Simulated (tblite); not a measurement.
Compound: 3-methoxyphenol, C7H8O2.
SMILES with atom numbers: `[CH3:1][O:2][c:3]1[cH:4][cH:5][cH:6][c:7]([OH:8])[cH:9]1` (hydrogens: H10, H11, H12 on C1; H13 on C4; H14 on C5; H15 on C6; H16 on O8; H17 on C9)

Computed with GFN2-xTB (tblite), gas phase: nudged elastic band of 9 images (0 to 8), spring 0.2 eV/Å², climbing image at the end, force threshold 0.05 eV/Å. The top image wasn't refined or checked by frequencies; at this threshold it can lie a kcal/mol or more above the true saddle point of the method.

The band describes a rotation about C3–O2 (aromatic carbon bearing oxygen, aryl ether oxygen), followed by the dihedral C4–C3–O2–C1, from the optimised start (180°) to a second optimised geometry at 0°.

**Question.** Give the energy profile along the converged band.

**Answer.** 
```
image  dihedral (°)  E (eV)  C3–O2 (Å)  C4···C1 (Å)  largest true force (eV/Å)
    0           180   0.000      1.361         3.63                       0.01
    1          -158   0.050      1.364         3.60                       0.06
    2          -136   0.137      1.371         3.51                       0.05
    3          -111   0.200      1.380         3.34                       0.05
    4           -86   0.217      1.383         3.16                       0.04
    5           -60   0.184      1.377         3.00                       0.04
    6           -37   0.129      1.369         2.92                       0.05
    7           -18   0.056      1.364         2.85                       0.06
    8             0   0.023      1.362         2.83                       0.01
```

Barriers of this band. The top is image 4 at -86°: 0.217 eV forward and 0.194 eV back; the end lies 0.023 eV above the start. The central bond is 0.022 Å longer at the top than at the start.

**Question.** What rate follows at 350 K for crossing this barrier forward?

**Answer.** Taking the electronic barrier for the free energy of activation (no zero-point or entropy terms, transmission 1), rate = (kT/h)·exp(−ΔE/kT) ≈ 6 × 10^9 s⁻¹, whose inverse is 2 × 10^-10 s. An error of 1 kcal/mol in the barrier changes this by a factor of 4, and the method and the loose band can each miss by that much or more.

**Question.** How would the two end points share their population at 350 K, from these energies alone?

**Answer.** exp(−ΔE/kT) with ΔE = 0.023 eV gives 0.47 for the higher one (end) against 1 for the lower, without vibrational, rotational or degeneracy terms. GFN2-xTB can put conformers this close in the wrong order.

What follows is the cost of the whole band run. The run took 3.3 s of wall time on one thread of an Intel Xeon at 2.60 GHz, no GPU, shared host with 128 logical CPUs at a one-minute load of 17, and the process peaked at 0.18 GiB of memory.
